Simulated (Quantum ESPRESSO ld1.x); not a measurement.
Q: These are the eigenvalues of the occupied orbitals of an atom or ion with whole-number occupations (Ry). Method: Dirac Kohn-Sham, LDA (Slater exchange, Perdew-Zunger correlation), spin-unpolarised, spherical densities, point nucleus; computed with ld1.x of Quantum ESPRESSO 7.5.

1s1/2: -8782.18
2s1/2: -1684.87
2p1/2: -1626.93
2p3/2: -1330.07
3s1/2: -460.700
3p1/2: -434.437
3p3/2: -365.706
3d3/2: -324.399
3d5/2: -310.515
4s1/2: -150.876
4p1/2: -139.003
4p3/2: -120.738
4d3/2: -101.896
4d5/2: -98.5161
4f5/2: -73.7287
4f7/2: -72.8210
5s1/2: -65.1972
5p1/2: -60.2616
5p3/2: -54.9750

Which element is it, and in what charge state? The configuration may be excited. Open shells, if any, are shared by 2j + 1.

A: Z = 93, neptunium, charge +25: Np25+ in [Xe] 4f14. The list shows which subshells hold electrons but not how many an open one holds; the 1s level, -4391.1 hartree, gives Z - s = 93.7 by -(Z - s)^2/2, which with screening and relativity narrows Z to a few neighbours, and the depths of the outer levels then fix element, charge and occupations together.

Cost: the run behind this took 1.6 s (wall time) on one thread (processor not recorded).
